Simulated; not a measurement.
All-electron atom: the palladium ion Pd2+ in [Kr] 4d7 5s1 (not the ground configuration). All-electron calculation, Dirac Kohn-Sham, PBE, spin-unpolarised, spherical densities, point nucleus; open shells fill j = l - 1/2 first. Program: a radial shooting solver on a logarithmic mesh with Libxc functionals.

Unscreened Slater integrals over Kohn-Sham orbitals (hartree). Large and small components are both included. Empty in this configuration: 5p1/2.

| integral | value |
|---|---|
| F0(5s1/2,5s1/2) | 0.35704 |
| F0(5s1/2,4d5/2) | 0.43046 |
| G2(5s1/2,4d5/2) | 0.073697 |
| F0(5s1/2,4d3/2) | 0.43124 |
| G2(5s1/2,4d3/2) | 0.071743 |
| F0(5s1/2,4p3/2) | 0.44588 |
| G1(5s1/2,4p3/2) | 0.031692 |
| F0(5s1/2,5p1/2) | 0.32522 |
| G1(5s1/2,5p1/2) | 0.21606 |
| F0(4d5/2,4d5/2) | 0.67924 |
| F2(4d5/2,4d5/2) | 0.33949 |
| F4(4d5/2,4d5/2) | 0.22219 |
| F0(4d5/2,4d3/2) | 0.68289 |
| F2(4d5/2,4d3/2) | 0.34131 |
| G2(4d5/2,4d3/2) | 0.34114 |
| G4(4d5/2,4d3/2) | 0.22331 |
| F0(4d5/2,4p3/2) | 0.75773 |
| F2(4d5/2,4p3/2) | 0.37497 |
| G1(4d5/2,4p3/2) | 0.47217 |
| G3(4d5/2,4p3/2) | 0.28892 |
| F0(4d5/2,5p1/2) | 0.37335 |
| G3(4d5/2,5p1/2) | 0.040139 |
| F0(4d3/2,4d3/2) | 0.68661 |
| F2(4d3/2,4d3/2) | 0.34321 |
| F0(4d3/2,4p3/2) | 0.76281 |
| F2(4d3/2,4p3/2) | 0.37869 |
| G1(4d3/2,4p3/2) | 0.47791 |
| G3(4d3/2,4p3/2) | 0.29256 |
| F0(4d3/2,5p1/2) | 0.37386 |
| G1(4d3/2,5p1/2) | 0.046532 |
| F0(4p3/2,4p3/2) | 0.86938 |
| F2(4p3/2,4p3/2) | 0.45637 |
| F0(4p3/2,5p1/2) | 0.38358 |
| G2(4p3/2,5p1/2) | 0.021523 |
| F0(5p1/2,5p1/2) | 0.30191 |

Timing: the run behind this needed 0.18 s (wall time) on one thread (processor not recorded).
